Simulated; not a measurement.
**Nudged elastic band run: B₂H₆OSi**

The input (input.yaml):

```yaml
crystal:
  periodic: [false, false, false]
  atoms:
    - { symbol: B, position_ang: [-0.707549, 1.745192, -1.370821] }
    - { symbol: O, position_ang: [-0.450943, 0.904629, -0.334108] }
    - { symbol: B, position_ang: [0.209077, -0.285105, -0.346716] }
    - { symbol: Si, position_ang: [0.449953, -1.300731, 1.423703] }
    - { symbol: H, position_ang: [-0.342966, 1.462762, -2.479701] }
    - { symbol: H, position_ang: [-1.300459, 2.759179, -1.138043] }
    - { symbol: H, position_ang: [0.64908, -0.685711, -1.396214] }
    - { symbol: H, position_ang: [0.743319, -2.739507, 1.196449] }
    - { symbol: H, position_ang: [-0.762169, -1.196891, 2.276548] }
    - { symbol: H, position_ang: [1.595857, -0.715019, 2.171802] }
basis:
  gaussian: { orbitals: def2-SVP }
hamiltonian:
  xc: hf
neb:
  order_check: false
  images: 5
  f_tol: 0.05
  max_iterations: 60
  initial_path: idpp
  final_atoms:
    - { symbol: B, position_ang: [-0.61400001, 1.65437322, -0.85427415] }
    - { symbol: O, position_ang: [-0.16752191, 0.51587977, -1.43871305] }
    - { symbol: B, position_ang: [0.26850444, -0.65392279, -0.8970735] }
    - { symbol: Si, position_ang: [0.38008795, -1.01682814, 1.13634489] }
    - { symbol: H, position_ang: [-0.67601503, 1.73724798, 0.34311488] }
    - { symbol: H, position_ang: [-0.94118594, 2.56472028, -1.56015585] }
    - { symbol: H, position_ang: [0.59937556, -1.5004133, -1.68567006] }
    - { symbol: H, position_ang: [0.9081325, -2.38416264, 1.37363985] }
    - { symbol: H, position_ang: [-0.9586987, -0.92024576, 1.7757937] }
    - { symbol: H, position_ang: [1.28452115, -0.04785062, 1.80989229] }
```

Launched with:

```bash
$ dft run input.yaml --threads 1 --pin off --max-ram 2048MiB --backend cpu --events-out ev --progress --plain --runs-dir out
```

Output, in part (warnings, iteration lines, the closing report on the highest movable image, with atoms numbered from 0):

```
NEB end point (image 0): max|allowed force component| = 1.006e-2 eV/Å (the criterion of neb.relax_end_points is 1.000e-2)
NEB end point (image 6): max|allowed force component| = 8.081e-3 eV/Å (the criterion of neb.relax_end_points is 1.000e-2)
NEB iter   1: max|band force component| = 7.639e-1 eV/Å  barrier→ = 0.2083 eV  barrier← = 0.1747 eV  Δτ_max = 0.1235 Å  (246 SCF iters)
NEB iter   2: max|band force component| = 8.049e-1 eV/Å  barrier→ = 0.1489 eV  barrier← = 0.1153 eV  Δτ_max = 0.0514 Å  (163 SCF iters)
NEB iter   3: max|band force component| = 4.364e-1 eV/Å  barrier→ = 0.1261 eV  barrier← = 0.0925 eV  CI = image 3  Δτ_max = 0.0627 Å  (167 SCF iters)
NEB iter   4: max|band force component| = 3.098e-1 eV/Å  barrier→ = 0.1017 eV  barrier← = 0.0681 eV  CI = image 3  Δτ_max = 0.0625 Å  (171 SCF iters)
NEB iter   5: max|band force component| = 2.030e-1 eV/Å  barrier→ = 0.0873 eV  barrier← = 0.0537 eV  CI = image 3  Δτ_max = 0.0627 Å  (168 SCF iters)
NEB iter   6: max|band force component| = 1.437e-1 eV/Å  barrier→ = 0.0754 eV  barrier← = 0.0418 eV  CI = image 3  Δτ_max = 0.1230 Å  (167 SCF iters)
NEB iter   7: max|band force component| = 1.458e-1 eV/Å  barrier→ = 0.0563 eV  barrier← = 0.0227 eV  CI = image 3  Δτ_max = 0.0620 Å  (163 SCF iters)
NEB iter   8: max|band force component| = 3.935e-1 eV/Å  barrier→ = 0.0562 eV  barrier← = 0.0226 eV  CI = image 5  Δτ_max = 0.0313 Å  (167 SCF iters)
NEB iter   9: max|band force component| = 2.890e-1 eV/Å  barrier→ = 0.0567 eV  barrier← = 0.0231 eV  CI = image 4  Δτ_max = 0.0311 Å  (169 SCF iters)
NEB iter  10: max|band force component| = 1.811e-1 eV/Å  barrier→ = 0.0551 eV  barrier← = 0.0216 eV  CI = image 5  Δτ_max = 0.0156 Å  (168 SCF iters)
NEB iter  11: max|band force component| = 1.231e-1 eV/Å  barrier→ = 0.0554 eV  barrier← = 0.0218 eV  CI = image 5  Δτ_max = 0.0312 Å  (172 SCF iters)
NEB iter  12: max|band force component| = 9.467e-2 eV/Å  barrier→ = 0.0560 eV  barrier← = 0.0224 eV  CI = image 5  Δτ_max = 0.0624 Å  (172 SCF iters)
NEB iter  13: max|band force component| = 4.658e-2 eV/Å  barrier→ = 0.0558 eV  barrier← = 0.0222 eV  CI = image 5  Δτ_max = 0.0000 Å  (449 SCF iters)
Total energy: -11334.05545210 eV, -416.5188553658 hartree
Atom 0 at    -0.735660     1.768974    -0.614958 Å, force     0.016750    -0.005142     0.021981 eV/Å
Atom 1 at    -0.947868     0.487636    -0.986581 Å, force    -0.045148     0.013122    -0.018239 eV/Å
Atom 2 at    -0.377370    -0.720468    -0.763277 Å, force     0.033441    -0.019199     0.008656 eV/Å
Atom 3 at     0.789337    -1.100525     0.897772 Å, force    -0.006861    -0.000510     0.006384 eV/Å
Atom 4 at     0.343216     2.107381    -0.205060 Å, force    -0.013294    -0.003833     0.008797 eV/Å
Atom 5 at    -1.639308     2.548396    -0.717012 Å, force     0.003568     0.004810    -0.017607 eV/Å
Atom 6 at    -0.605627    -1.574990    -1.579813 Å, force    -0.000209     0.009033    -0.001707 eV/Å
Atom 7 at     1.119946    -2.543601     1.003273 Å, force    -0.004091    -0.002259    -0.000728 eV/Å
Atom 8 at     0.075038    -0.690535     2.137502 Å, force     0.007783     0.007232    -0.001424 eV/Å
Atom 9 at     2.061496    -0.333470     0.831054 Å, force     0.008061    -0.003255    -0.006112 eV/Å
Dipole moment:     0.014055     0.036400    -0.042292 e Å
```

The forces met the threshold. The profile has 2 maxima (images 2, 5) with wells between them (image 3): this band takes more than one step, which may be the mechanism or a detour left from its start path. A vibrational analysis at the climbing image gives one clearly imaginary mode, 97i cm⁻¹: a first-order saddle point.

Final band (atoms are numbered from 1 in the order of the input):

```tsv
image	path coordinate (Å)	energy (eV)	angle B1–O2–B3 (°)
0	0.00	0.000	129
1	0.83	0.027	133
2	1.65	0.051	149
3	2.48	0.029	165
4	3.30	0.050	152
5	4.12	0.056	137
6	5.12	0.034	131
```

Time of the run: 100 s on 1 thread of Intel(R) Xeon(R) Processor @ 2.70GHz (shared host), peak memory 0.17 GiB.
